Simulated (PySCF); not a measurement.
Ds⁸⁹⁺: ionisation energy

Ds⁸⁹⁺ [Ar] 3d3 [3d3/2^3, M_J = 3/2] → Ds⁹⁰⁺ [Ar] 3d2 [3d3/2^2, M_J = 2], as a difference of total energies. Computed with PySCF 2.14 in an even-tempered Gaussian basis (14 s from 41 bohr⁻², ratio 2.8; 13 p from 53 bohr⁻², ratio 2.8; 8 d from 53 bohr⁻², ratio 2.8; 3 f from 170 bohr⁻², ratio 3), with the two-component X2C-1e Hamiltonian. Correlated levels: [Ne] frozen; the 58 highest virtual spinors dropped. "Screened" scales the spin-orbit matrix elements by Boettger's factors to mimic the two-electron term; Breit and QED terms are absent.

| method | ionisation energy (eV) |
| --- | --- |
| GHF (spin-free) | 13482.9 |
| GMP2 (spin-free) | 13482.8 |
| GHF (screened spin-orbit) | 13742.5 |
| GMP2 (screened spin-orbit) | 13743.4 |

Breit and QED terms and the two-electron picture change are absent.

The spin-free rows relax to the high-spin LS determinant and lack the spin-orbit shift.

The labels give the starting determinants; with spin-orbit coupling the two ends relaxed to ⟨J²⟩ = 3.75, ⟨L²⟩ = 7.69, ⟨S²⟩ = 2.37 and ⟨J²⟩ = 6.00, ⟨L²⟩ = 10.30, ⟨S²⟩ = 1.85.

For comparison: 13700 ± 300 eV (theoretical estimate listed by NIST; NIST Atomic Spectra Database, ionization energies).
